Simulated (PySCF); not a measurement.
C₄H₅, doublet, at a GFN2-xTB geometry. Base run: DF-CAMB3LYP/def2-TZVPD run with PySCF.

Here is a job for PySCF.
```python
from pyscf import gto, scf, dft
import numpy

mol = gto.Mole()
mol.atom = '''
    C    -0.02205061   -0.68473402    0.84115130
    C    -0.00826608    0.63490979    0.88350398
    C     0.00201276   -0.84177276   -0.65304234
    C     0.01874293    0.70825289   -0.63453241
    H    -0.01290424    1.39550575    1.63691836
    H    -0.88690102   -1.29361008   -1.08611356
    H     0.89519009   -1.31321238   -1.05535354
    H     0.92842902    1.14581919   -1.04347686
    H    -0.86644785    1.16556213   -1.07445758
'''
mol.basis = 'def2-tzvpd'
mol.spin = 1
mol.verbose = 4
mol.build()
print('smallest overlap eigenvalue', numpy.linalg.eigvalsh(mol.intor('int1e_ovlp'))[0])

mf = dft.UKS(mol)
mf.xc = 'camb3lyp'
mf = mf.density_fit(auxbasis='def2-universal-jkfit')
mf.kernel()
```

The base run was repeated with changes; each row names its change, and settings that it needs were set with it.

| change | ΔE vs base (µEh) | basis functions | orbitals kept | dipole (D) | SCF cycles | outcome |
|---|---|---|---|---|---|---|
| base | 0.0 | 193 | 193 | 1.44 | 13 | converged |
| cart = on | -2040 | 217 | 217 | 1.44 | 13 | converged |
| remove_linear_dep_ threshold = 1e-8 | 0.0 | 193 | 193 | 1.44 | 13 | converged |
| remove_linear_dep_ threshold = 1e-2 | - | 193 | - | - | 50 | not converged |
| remove_linear_dep_ threshold = 1e-5 | - | 193 | - | - | 50 | not converged |
| remove_linear_dep_ threshold = 1e-4 | - | 193 | - | - | 50 | not converged |
| remove_linear_dep_ threshold = 1e-6 | 0.0 | 193 | 193 | 1.44 | 13 | converged |
| remove_linear_dep_ threshold = 1e-3 | - | 193 | - | - | 50 | not converged |

Open shells are given as the SCF converged; they aren't shown to be the lowest states, and a large step between rows can be another state.
